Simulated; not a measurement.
All-electron atom: Ac LX in [Ar] 3d10 4s2. Calculated with a radial shooting solver on a logarithmic mesh with Libxc functionals: scalar-relativistic Kohn-Sham, PBE, spin-polarised, spherical densities, finite nucleus; Fermi nuclear charge, rms radius 5.6697 fm. Some entries of the table are withheld. Estimate them.

orbital,occ.,eigenvalue (eV),<r^2> (bohr^2)
1s,2,-110546.4,0.0002872
2s,2,-23243.92,0.004292
2p,6,-20095.89,0.003767
3s,2,-8233.276,0.02657
3p,6,-7341.019,0.02777
3d,10,-6563.490,0.02269
4s,2,-4080.605,0.1012
4p,0,-3741.777,0.1094
5s,0,(1),(2)

Answer. 
(1) 5s eigenvalue (eV): -2437.278
(2) 5s <r^2> (bohr^2): 0.2772

The run behind this took 0.15 s of wall time on one thread (processor not recorded).
